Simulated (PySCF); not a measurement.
GeI$_{3}$, charge -1, singlet, geometry from GFN2-xTB of the parent state (a state made from the parent by changing its charge) (core potentials on I); PySCF with DF-PBE/def2-SVP.

Here is a job for PySCF.
```python
from pyscf import gto, scf, dft

mol = gto.Mole()
mol.atom = '''
    I     2.25206705   -0.94421030   -0.11161709
    Ge   -0.01119006    0.00978107    0.77507200
    I    -1.93899559   -1.47944112   -0.16537093
    I    -0.30631520    2.41774587   -0.19097999
'''
mol.basis = 'def2-svp'
mol.ecp = {'I': 'def2-svp'}
mol.charge = -1
mol.verbose = 4
mol.build()

mf = dft.RKS(mol)
mf.xc = 'pbe'
mf = mf.density_fit(auxbasis='def2-universal-jkfit')
mf.kernel()
mf.analyze()
```

Problem. Predict the main parts of the log of this PySCF run.

Solution. 
```
PySCF version 2.14.0

[INPUT] verbose = 4
[INPUT] num. atoms = 4
[INPUT] num. electrons = 108
[INPUT] charge = -1
[INPUT] spin (= nelec alpha-beta = 2S) = 0
[INPUT] symmetry False subgroup None
[INPUT] Mole.unit = angstrom
[INPUT] Symbol           X                Y                Z      unit          X                Y                Z       unit  Magmom
[INPUT]  1 I      2.252067050000  -0.944210300000  -0.111617090000 AA    4.255789938657  -1.784298870993  -0.210925730921 Bohr   0.0
[INPUT]  2 Ge    -0.011190060000   0.009781070000   0.775072000000 AA   -0.021146148717   0.018483543505   1.464673806819 Bohr   0.0
[INPUT]  3 I     -1.938995590000  -1.479441120000  -0.165370930000 AA   -3.664170621839  -2.795738534220  -0.312505766665 Bohr   0.0
[INPUT]  4 I     -0.306315200000   2.417745870000  -0.190979990000 AA   -0.578851835791   4.568877533098  -0.360899876372 Bohr   0.0

nuclear repulsion = 721.183314367695
number of shells = 42
number of NR pGTOs = 257
number of NR cGTOs = 110
basis = def2-svp
ecp = {'I': 'def2-svp'}

******** <class 'pyscf.df.df_jk.DFRKS'> ********
method = DFRKS
initial guess = minao
damping factor = 0
level_shift factor = 0
DIIS = <class 'pyscf.scf.diis.CDIIS'>
diis_start_cycle = 1
diis_space = 8
diis_damp = 0
SCF conv_tol = 1e-09
SCF conv_tol_grad = None
SCF max_cycles = 50
direct_scf = False
XC library pyscf.dft.libxc version 7.1.2
    S. Lehtola, C. Steigemann, M. J. T. Oliveira, and M. A. L. Marques,  SoftwareX 7, 1–5 (2018)
XC functionals = pbe
    J. P. Perdew, K. Burke, and M. Ernzerhof,  Phys. Rev. Lett. 77, 3865 (1996)
    J. P. Perdew, K. Burke, and M. Ernzerhof,  Phys. Rev. Lett. 78, 1396 (1997)
    J. P. Perdew, K. Burke, and M. Ernzerhof,  Phys. Rev. Lett. 77, 3865 (1996)
    J. P. Perdew, K. Burke, and M. Ernzerhof,  Phys. Rev. Lett. 78, 1396 (1997)
radial grids:
    Treutler-Ahlrichs [JCP 102, 346 (1995); DOI:10.1063/1.469408] (M4) radial grids

becke partition: Becke, JCP 88, 2547 (1988); DOI:10.1063/1.454033
pruning grids: <function nwchem_prune>
grids dens level: 3
symmetrized grids: False
atomic radii adjust function: <function treutler_atomic_radii_adjust>
small_rho_cutoff = 0
Set gradient conv threshold to 3.16228e-05
Initial guess from minao.
tot grids = 86520
init E= -2875.44298545799
  HOMO = -1.3823517079429  LUMO = -1.14387869959297  gap/eV = 6.48918
cycle= 1 E= -2964.55933929573  delta_E= -89.1  |g|= 5.55  |ddm|= 15.3
  HOMO = 0.231965897405835  LUMO = 0.248845302872053  gap/eV = 0.45931
cycle= 2 E= -2960.80805469956  delta_E= 3.75  |g|= 5.96  |ddm|= 19.4
  HOMO = 0.140314827537814  LUMO = 0.281948761185168  gap/eV = 3.85406
cycle= 3 E= -2968.3147114523  delta_E= -7.51  |g|= 1.91  |ddm|= 17.1
  HOMO = -0.0873516851904557  LUMO = 0.00283663361908537  gap/eV = 2.45415
cycle= 4 E= -2969.005097276  delta_E= -0.69  |g|= 1.53  |ddm|= 8.34
  HOMO = -0.0298224264269066  LUMO = 0.0885827843545716  gap/eV = 3.22197
cycle= 5 E= -2969.69944791039  delta_E= -0.694  |g|= 0.226  |ddm|= 2.04
  HOMO = -0.0321915965933591  LUMO = 0.0531704232784306  gap/eV = 2.32282
cycle= 6 E= -2969.70539444683  delta_E= -0.00595  |g|= 0.194  |ddm|= 0.798
  HOMO = -0.0316017315862323  LUMO = 0.06480563644231  gap/eV = 2.62338
cycle= 7 E= -2969.7194959865  delta_E= -0.0141  |g|= 0.0195  |ddm|= 0.365
  HOMO = -0.031299833448887  LUMO = 0.0658651468798784  gap/eV = 2.64399
cycle= 8 E= -2969.71963879727  delta_E= -0.000143  |g|= 0.00478  |ddm|= 0.0327
  HOMO = -0.0312865215850779  LUMO = 0.0656676657390771  gap/eV = 2.63826
cycle= 9 E= -2969.71964259405  delta_E= -3.8e-06  |g|= 0.00157  |ddm|= 0.00688
  HOMO = -0.0311814977456506  LUMO = 0.0657105656201902  gap/eV = 2.63657
cycle= 10 E= -2969.71964347537  delta_E= -8.81e-07  |g|= 0.0004  |ddm|= 0.00469
  HOMO = -0.0312082193025483  LUMO = 0.0656857436280715  gap/eV = 2.63662
cycle= 11 E= -2969.71964355641  delta_E= -8.1e-08  |g|= 0.000145  |ddm|= 0.00172
  HOMO = -0.0312040857931732  LUMO = 0.0656920463980351  gap/eV = 2.63668
cycle= 12 E= -2969.71964356596  delta_E= -9.55e-09  |g|= 3.14e-06  |ddm|= 0.000363
  HOMO = -0.0312038008437662  LUMO = 0.0656924238121693  gap/eV = 2.63668
cycle= 13 E= -2969.71964356597  delta_E= -7.28e-12  |g|= 1.69e-06  |ddm|= 1.2e-05
  HOMO = -0.0312038247852876  LUMO = 0.0656923860460663  gap/eV = 2.63668
Extra cycle  E= -2969.71964356597  delta_E= 9.09e-13  |g|= 3.16e-06  |ddm|= 1.19e-05
converged SCF energy = -2969.71964356597
**** SCF Summaries ****
Total Energy =                       -2969.719643565970728
Nuclear Repulsion Energy =             721.183314367694720
One-electron Energy =                -5907.281227336462507
Two-electron Energy =                 2216.378269402796832
Two-electron Coulomb Energy =         2362.030293677006284
DFT Exchange-Correlation Energy =     -145.652024274209225
HOMO-LUMO gap [eV] =                     2.636680196807275
**** MO energy ****
MO #1   energy= -396.877743839196  occ= 2
MO #2   energy= -49.0117201881405  occ= 2
MO #3   energy= -43.6385285503958  occ= 2
MO #4   energy= -43.6385283515299  occ= 2
MO #5   energy= -43.6381831092584  occ= 2
MO #6   energy= -6.43846771659166  occ= 2
MO #7   energy= -6.43846759485484  occ= 2
MO #8   energy= -6.43846703731138  occ= 2
MO #9   energy= -5.83210717684957  occ= 2
MO #10  energy= -4.5040774004826   occ= 2
MO #11  energy= -4.50407730409705  occ= 2
MO #12  energy= -4.50407600921386  occ= 2
MO #13  energy= -4.49661152995494  occ= 2
MO #14  energy= -4.49661130000268  occ= 2
MO #15  energy= -4.49661100209282  occ= 2
MO #16  energy= -4.49641628773283  occ= 2
MO #17  energy= -4.49641603571135  occ= 2
MO #18  energy= -4.49641549995977  occ= 2
MO #19  energy= -4.04985121102332  occ= 2
MO #20  energy= -4.04984888828298  occ= 2
MO #21  energy= -4.04787120646777  occ= 2
MO #22  energy= -1.64187020527665  occ= 2
MO #23  energy= -1.64184692758833  occ= 2
MO #24  energy= -1.64184243071204  occ= 2
MO #25  energy= -1.63948334268182  occ= 2
MO #26  energy= -1.6394724165881   occ= 2
MO #27  energy= -1.63946869775401  occ= 2
MO #28  energy= -1.639319344059    occ= 2
MO #29  energy= -1.63931767260435  occ= 2
MO #30  energy= -1.63929606671255  occ= 2
MO #31  energy= -1.63308851682039  occ= 2
MO #32  energy= -1.63308732320152  occ= 2
MO #33  energy= -1.63308479699069  occ= 2
MO #34  energy= -1.63307861135941  occ= 2
MO #35  energy= -1.63307702542941  occ= 2
MO #36  energy= -1.63307652340284  occ= 2
MO #37  energy= -0.954613948777233 occ= 2
MO #38  energy= -0.954593614034213 occ= 2
MO #39  energy= -0.95263915834597  occ= 2
MO #40  energy= -0.952609621687266 occ= 2
MO #41  energy= -0.952004087858923 occ= 2
MO #42  energy= -0.484652144829359 occ= 2
MO #43  energy= -0.464282926446301 occ= 2
MO #44  energy= -0.464282810469232 occ= 2
MO #45  energy= -0.286575661065442 occ= 2
MO #46  energy= -0.144583988046533 occ= 2
MO #47  energy= -0.144583744845161 occ= 2
MO #48  energy= -0.109373426327052 occ= 2
MO #49  energy= -0.088090228990113 occ= 2
MO #50  energy= -0.0880901138701522 occ= 2
MO #51  energy= -0.0773067456265761 occ= 2
MO #52  energy= -0.07730652287581  occ= 2
MO #53  energy= -0.0698151878468722 occ= 2
MO #54  energy= -0.0312038247852876 occ= 2
MO #55  energy= 0.0656923860460663 occ= 0
MO #56  energy= 0.111456013150543  occ= 0
MO #57  energy= 0.111456234745397  occ= 0
MO #58  energy= 0.281777662892864  occ= 0
MO #59  energy= 0.361632695793992  occ= 0
MO #60  energy= 0.361633170182897  occ= 0
MO #61  energy= 0.388543800459262  occ= 0
MO #62  energy= 0.388544575398338  occ= 0

WARN: System has nonzero charge -1; the dipole moment is origin-dependent.
Location of origin: [0. 0. 0.]

Dipole moment(X, Y, Z, Debye): -0.00645,  0.00567,  0.44343
```
